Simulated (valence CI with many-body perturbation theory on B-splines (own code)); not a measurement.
**Valence orbitals of Cm⁴⁶⁺**

Calculated by configuration interaction combined with many-body perturbation theory (CI+MBPT): four valence electrons over a frozen Dirac-Fock core [Kr] 4d10, radial functions for each j: 7 s, 7 p, 7 d, 7 f, 4 g, 2 h, with the one-electron correlation potential Σ1, the two-electron term Σ2, the three-electron term Σ3, Breit, model QED; selected CI, second order for the rest, scaled by the run's own slope (own B-spline code, finite nucleus).

No measured spectrum was set against this ion. As an estimate, large intervals hold to a few tenths of a per cent, small ones and those within an open d or f shell to about a per cent. Excitations out of the core, of the other parity, are not computed and may begin above about 264 eV (a cautious bound); beyond it only levels of the ground parity were kept, without lifetimes.

These are the spectroscopic orbitals of the CI (the correlating ones are not listed), shaped by the core and the other valence electrons. h is the expectation value of the core's Dirac-Fock operator, without the valence repulsion; Σ1 is computed up to l = 3 at one energy for each symmetry, that of its lowest orbital but kept below the first core excitation, so for empty shells it is not the orbital's own correlation shift; Breit and QED include the response of the core.

| Orbital | h (hartree) | Σ1 (cm⁻¹) | Breit (cm⁻¹) | QED (cm⁻¹) | ⟨r⟩ (bohr) |
| --- | --- | --- | --- | --- | --- |
| 5s1/2 | -75.981 | -21614 | 14017 | 10719 | 0.5130 |
| 6s1/2 | -48.58 | -7485 | 6881 | 5349 | 0.8036 |
| 7s1/2 | -33.823 | -3755 | 3930 | 3123 | 1.154 |
| 5p1/2 | -72.933 | -20840 | 21097 | 1338 | 0.5188 |
| 6p1/2 | -46.981 | -7642 | 10927 | 707 | 0.8122 |
| 7p1/2 | -32.869 | -3871 | 6226 | 416 | 1.170 |
| 5p3/2 | -67.775 | -15584 | 10377 | 1793 | 0.5612 |
| 6p3/2 | -44.316 | -6378 | 5564 | 972 | 0.8627 |
| 7p3/2 | -31.304 | -3365 | 3751 | 580 | 1.230 |
| 5d3/2 | -63.135 | -16238 | 8365 | -502 | 0.5657 |
| 6d3/2 | -41.82 | -6841 | 4645 | -266 | 0.8779 |
| 7d3/2 | -29.807 | -3663 | 2801 | -157 | 1.256 |
| 5d5/2 | -62.108 | -15164 | 5474 | -66.1 | 0.5764 |
| 6d5/2 | -41.274 | -6454 | 3005 | -27.5 | 0.8904 |
| 7d5/2 | -29.48 | -3468 | 1848 | -13.5 | 1.271 |
| 4f5/2 | -94.988 | -33132 | 6614 | -1713 | 0.2830 |
| 5f5/2 | -56.773 | -16253 | 3036 | -552 | 0.5661 |
| 4f7/2 | -94.246 | -31841 | 1693 | -1168 | 0.2866 |
| 5f7/2 | -56.475 | -15731 | 1114 | -353 | 0.5698 |
| 5g7/2 | -51.854 |  | -37.6 | -220 | 0.5393 |
| 5g9/2 | -51.769 |  | -729 | -146 | 0.5409 |

Among the shells of the start configuration 4f4, Σ1 is largest in size for 4f5/2, where it is 0.16 % of h.

Lowest root of each symmetry, sizes in configuration state functions:

```tsv
J	Parity	Roots	Reference	Variational	Second order	Change by selected CI (cm⁻¹)	Change by second order (cm⁻¹)
0	even	7	30	8079	17445	-10118	-1
1	even	10	72	20617	70467	-6642	-1
2	even	22	116	31164	82289	-7894	-2
3	even	18	126	29953	99468	-6964	-7
4	even	24	137	29876	108930	-6287	-8
5	even	18	120	28880	120059	-5422	-5
6	even	16	100	27492	83702	-5736	-3
7	even	9	70	22987	36749	-5709	-1
8	even	9	49	17773	43822	-5763	-1
9	even	3	26	11327	49023	-5574	-2
10	even	3	14	7961	25588	-5833	-1
0	odd	2	22	5915	19076	-8489	-4
1	odd	8	61	19168	88742	-8108	-5
2	odd	13	87	28207	106523	-8450	-5
3	odd	14	99	31998	164249	-9109	-10
4	odd	14	98	31999	206684	-6729	-9
5	odd	12	86	31687	185650	-7421	-7
6	odd	8	66	26039	106398	-6912	-6
7	odd	6	44	20695	112046	-7141	-7
8	odd	4	25	14691	93398	-7254	-7
9	odd	1	12	7362	31193	-7407	-6
```

Timing: the calculation behind this took 2.6 min (wall time) on one thread of Intel Xeon at 2.3 GHz. The host was shared with other jobs, which can slow a run.
